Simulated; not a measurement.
Two members of one family (Series ZnX2), computed with an electronic-structure code in the gas phase. The two geometries come from different levels. Binding counts from free atoms in the multiplicity of their measured ground term, without zero-point energy. The structures are stationary points that may keep the symmetry of their start.

First: Zn(CCH)2 (singlet, charge 0, r2SCAN-D4/def2-SVP geometry).

Cartesian coordinates in Å:
```
Zn 0.000 -0.002 -0.006
C 1.800 -0.457 0.099
C 2.985 -0.755 0.172
H 4.027 -1.018 0.236
C -1.800 0.455 -0.108
C -2.985 0.755 -0.170
H -4.026 1.023 -0.223
```

```json
{"level": "PBE-D4/def2-SVP", "HOMO (eV)": "-6.61", "LUMO (eV)": "-1.45", "gap (eV)": "5.15", "binding per atom (eV)": "4.63"}
{"level": "PBE-D4/def2-TZVP", "HOMO (eV)": "-6.84", "LUMO (eV)": "-1.99", "gap (eV)": "4.85", "binding per atom (eV)": "4.56"}
{"level": "BLYP-D4/def2-TZVP", "HOMO (eV)": "-6.66", "LUMO (eV)": "-1.90", "gap (eV)": "4.76", "binding per atom (eV)": "4.38"}
{"level": "r2SCAN-D4/def2-TZVP", "HOMO (eV)": "-7.04", "LUMO (eV)": "-1.76", "gap (eV)": "5.29", "binding per atom (eV)": "4.42"}
{"level": "PBE0-D4/def2-TZVPD", "HOMO (eV)": "-8.00", "LUMO (eV)": "-1.17", "gap (eV)": "6.83", "binding per atom (eV)": "4.43"}
```

Metal–donor distances: 2 × C 1.86 Å.

Second: Zn(NH2)2 (singlet, charge 0, PBE-D4/def2-TZVP geometry).

```xyz
7

Zn   -0.0495    0.0144   -0.0018
N    -0.2706   -0.0879    1.8071
H     0.4278   -0.6467    2.2970
H    -0.3361    0.8094    2.2891
N    -0.0609    0.1860   -1.8183
H    -0.5708   -0.5414   -2.3224
H     0.8600    0.2661   -2.2507
```

Q: What does the change do? Estimate second minus first.

A: 
```csv
level,Δ HOMO (eV),Δ LUMO (eV),Δ gap (eV),Δ binding per atom (eV)
PBE-D4/def2-SVP,1.81,0.69,-1.12,-1.61
PBE-D4/def2-TZVP,1.35,0.81,-0.54,-1.53
BLYP-D4/def2-TZVP,1.29,0.71,-0.58,-1.41
r2SCAN-D4/def2-TZVP,1.30,0.96,-0.34,-1.47
PBE0-D4/def2-TZVPD,1.11,0.64,-0.47,-1.48
```

Metal–donor distances: 2 × N 1.82 to 1.83 Å.

Cost: 20 timed runs behind this (inputs of 7 atoms) took 0.8 to 49 s of wall time each (median 4.1 s), on 4 threads of Arm Neoverse V2 or Intel Xeon at 2.5 GHz. Among them: PBE-D4/def2-SVP single point (2 runs), 0.8 to 2.2 s each; BLYP-D4/def2-TZVP single point (2 runs), 1.8 to 3.6 s each; PBE-D4/def2-TZVP single point (4 runs), 1.4 to 14 s each; r2SCAN-D4/def2-SVP relaxation, 7 s; PBE-D4/def2-TZVP relaxation, 18 s; r2SCAN-D4/def2-TZVP single point (4 runs), 2.9 to 39 s each. The times give a sense of scale, and aren't a controlled comparison. The hosts were shared, and the program was a development build.
